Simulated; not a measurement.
Ag, configuration [Kr] 4d10 5s1. All-electron calculation, Dirac Kohn-Sham, PBE, spin-unpolarised, spherical densities, finite nucleus; Fermi nuclear charge, rms radius 4.5454 fm. Program: a radial shooting solver on a logarithmic mesh with Libxc functionals.

Normalised radial functions P(r) = r R(r) (large component), r in bohr:

```
   r/bohr * 3d5/2, o 4p1/2, + 4d3/2 (the largest magnitude, 1.69, reaches the edge; | marks zero, & curves that meet)
  0.00123                             &
 0.001654                             &
 0.002224                             &
 0.002966                             &
 0.003988                             &
 0.005319                             &
 0.007152                             &
 0.009615                             &o
  0.01282                             &o
  0.01724                             & o
    0.023                             &  o
  0.03092                             +*  o
  0.04157                             |+*  o
  0.05544                             |+ *  o
  0.07454                             | +   &
  0.09942                             |  + o     *
   0.1337                             o    +           *
   0.1797                       o     |      +               *
   0.2397                   o         |      +                   *
   0.3223                     o       |    +                     *
   0.4298                             &                    *
   0.5779                      +      |          o *
   0.7769                 +           |     *           o
    1.036               +             | *              o
    1.393                +            *          o
    1.858                    +        *    o
    2.498                        +    *o
    3.359                          +  &
     4.48                            +&
    6.023                             &
    8.033                             &
     10.8                             &
```

3d5/2: eigenvalue -355.65 eV, 0 radial nodes, <r> = 0.347 bohr, 90 % of the charge inside 0.549 bohr. 4p1/2: eigenvalue -62.045 eV, 2 radial nodes at r = 0.136, 0.435 bohr, <r> = 0.980 bohr, 90 % of the charge inside 1.45 bohr. 4d3/2: eigenvalue -7.782 eV, 1 radial node at r = 0.429 bohr, <r> = 1.40 bohr, 90 % of the charge inside 2.28 bohr.

Cost: the run behind this took 0.16 s on one thread (processor not recorded).
